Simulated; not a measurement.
Reactions of `BC1=NCN1C`.

Gas-phase electronic energies from the program, PBE0-D4/def2-TZVP geometries. CBS: MP2 limit from def2 TZ/QZ plus the TZ coupled-cluster correction, frozen cores. This one scheme is used for every species, atoms too. No spin–orbit coupling; open shells (•) take unrestricted orbitals. Spin–orbit coupling would lower the free atoms: a little for B, C. Each species was taken in one conformer, which may not be the lowest.

Question: Order these by ΔE at CCSD(T)/CBS, lowest first. (Best estimate.)
A. `BC1=NCN1C` + `OCS` → `BSCO` + `CN1C=NC1`
B. `BC1=NCN1C` + `NCCN` → `BNCCN` + `CN1C=NC1`
C. `BC1=NCN1C` + `CB([SiH3])[SiH3]` → `B[SiH2]B(C)[SiH3]` + `CN1C=NC1`
D. `BC1=NCN1C` + H₂O → `CN1CN=C1O` + BH₃
E. `BC1=NCN1C` + `O[Si](O)(O)O` → `BO[Si](O)(O)O` + `CN1C=NC1`
F. `BC1=NCN1C` → B• + 3 C• + 7 H• + 2 N•
G. `BC1=NCN1C` + H₂ → `CN1C=NC1` + BH₃

Answer: B (-143.7 kJ/mol), E (-109.7 kJ/mol), A (-94.5 kJ/mol), G (+5.7 kJ/mol), C (+32.1 kJ/mol), D (+42.2 kJ/mol), F (+5066.4 kJ/mol).

Largest T1 diagnostic: 0.015, for `B[SiH2]B(C)[SiH3]`.

Wall times of runs on species here: PBE0-D4/def2-TZVP vibrational analysis (11 runs), 0.15 s to 4.1 min each. They ran on 2 to 4 threads of various AMD EPYC, Arm Neoverse and Intel Xeon processors (where recorded), plus one NVIDIA H100 GPU for one of the runs. Some shared hosts and GPUs; development build.
